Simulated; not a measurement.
System: C₄H₁₁NSi (charge 0, singlet). SMILES: C=CCN(C)[SiH3]

Atoms: C1, C2, C3, N4, C5, Si6, H7, H8, H9, H10, H11, H12, H13, H14, H15, H16, H17. Bonds: C1-C2, C1-H7, C1-H8, C2-C3, C2-H9, C3-N4, C3-H10, C3-H11, N4-C5, N4-Si6, C5-H12, C5-H13, C5-H14, Si6-H15, Si6-H16, Si6-H17.

Optimised bond lengths (Å) and angles (degrees) at several levels: SVWN5/def2-TZVP with the program; PBE/def2-TZVP with the program; B3LYP-D3(BJ)/def2-TZVP with the program; PBE0/def2-TZVP with the program; wB97X-V/def2-TZVP with the program.

```csv
coordinate,SVWN5/def2-TZVP,PBE/def2-TZVP,B3LYP-D3(BJ)/def2-TZVP,PBE0/def2-TZVP,wB97X-V/def2-TZVP
C1-C2,1.326,1.335,1.326,1.325,1.326
C1-H7,1.094,1.091,1.082,1.084,1.085
C1-H8,1.097,1.094,1.085,1.086,1.088
C2-C3,1.486,1.506,1.502,1.498,1.506
C2-H9,1.099,1.096,1.086,1.088,1.090
C3-N4,1.440,1.463,1.459,1.450,1.457
C3-H10,1.108,1.104,1.094,1.097,1.097
C3-H11,1.115,1.110,1.100,1.102,1.102
C2-C1-H7,122.0,121.8,121.9,121.8,121.7
C2-C1-H8,120.7,121.3,121.3,121.3,121.2
```
